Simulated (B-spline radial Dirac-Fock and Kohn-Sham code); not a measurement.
**X-ray scattering factor of Am⁹⁴⁺**

System: americium as Am⁹⁴⁺, configuration 1s1.

Level of theory: configuration-average Dirac-Fock orbitals; a B-spline atomic structure program. f₀ is the Fourier transform of the spherical electron density, S the Waller-Hartree incoherent function, and s = sin θ/λ.

```
s (Å⁻¹)     f₀      S
      0  1.000  0.000
   0.05  1.000  0.000
    0.1  1.000  0.000
   0.15  1.000  0.000
    0.2  1.000  0.000
   0.25  1.000  0.000
    0.3  1.000  0.000
   0.35  1.000  0.000
    0.4  1.000  0.001
   0.45  1.000  0.001
    0.5  1.000  0.001
    0.6  0.999  0.001
    0.7  0.999  0.002
    0.8  0.999  0.002
    0.9  0.999  0.003
      1  0.998  0.003
    1.1  0.998  0.004
    1.2  0.998  0.005
    1.4  0.997  0.007
    1.6  0.996  0.009
    1.8  0.994  0.011
      2  0.993  0.014
    2.5  0.989  0.021
      3  0.985  0.030
    3.5  0.979  0.041
      4  0.973  0.053
      5  0.958  0.081
      6  0.941  0.114
```

f₀ starts at the number of electrons, 1. The sum of ⟨r²⟩ over the electrons is 0.0002337 bohr².

Values without a named source are computed, but for edge energies of neutral atoms, which are taken from tables.
